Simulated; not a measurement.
`FC(F)(F)B(Cl)Cl` → B• + C• + 2 Cl• + 3 F•  (atomization)

Computed with an electronic-structure code on PBE0-D4/def2-TZVP structures; ΔE is electronic, products minus reactants. CCSD(T)/CBS is the MP2 limit (def2-TZVPP, def2-QZVPP) plus CCSD(T) − MP2 in def2-TZVPP, frozen cores. This one scheme is used for every species, atoms too. Functionals use def2-TZVPP. B3LYP here is the variant with VWN-RPA as its local correlation; programs differ in this. Open shells (•) are unrestricted, without spin–orbit coupling. Spin–orbit coupling would lower the free atoms: a little for B, C, Cl, F.

`FC(F)(F)B(Cl)Cl`:

```xyz
7

F    -0.311    1.283   -1.109
C     0.431    0.414   -0.401
F     1.116   -0.337   -1.277
F     1.323    1.127    0.292
B    -0.521   -0.510    0.524
Cl   -1.670   -1.522   -0.268
Cl   -0.369   -0.454    2.239
```

CCSD(T)/CBS gives +2716.2 kJ/mol.

Q: Another level gave +2668.7 kJ/mol. Which?
A. B3LYP/def2-TZVPP
B. PBE0/def2-TZVPP
C. LDA (SPW92)/def2-TZVPP
D. CAM-B3LYP/def2-TZVPP

A: A. B3LYP 2668.7, PBE0 2754.6, LDA (SPW92) 3343.4, CAM-B3LYP 2719.0 kJ/mol.

Largest T1 diagnostic among the species: 0.014.

The D4 term adds +32.0 kJ/mol with B3LYP and +16.7 kJ/mol with PBE0; it sums over pairs of atoms, weighted by their polarisabilities, and B3LYP, whose exchange is more repulsive, gets the larger term. At CCSD(T), def2-SVP lies −116.8 kJ/mol from the extrapolated value and def2-TZVPP −79.8 kJ/mol: correlation converges slowly with the basis, and small sets miss more of it in the bonded molecule than in its fragments. In def2-TZVPP, CCSD(T) changes the Hartree–Fock value by +739.2 kJ/mol (the triples alone add +71.6 kJ/mol) and MP2 changes it by +905.5 kJ/mol; breaking electron pairs costs correlation energy, which Hartree–Fock lacks.

For atomizations the MP2-based limit and the directly extrapolated one differ by several kJ/mol either way, and by 10 to 25 for some Ge, Se and Sn compounds, so smaller differences from it don't rank the levels.

Wall times of runs on species here (7 atoms): PBE0-D4/def2-TZVPP single point, 3.7 s; CCSD(T)/def2-SVP single point, 8 s; MP2/def2-QZVPP single point, 20 s; PBE0-D4/def2-TZVP relaxation, 32 s; PBE0-D4/def2-TZVP vibrational analysis, 2.5 min; CCSD(T)/def2-TZVPP single point, 4.4 min. They ran on 4 threads of Arm Neoverse V1. The hosts were shared, and the program was a development build.
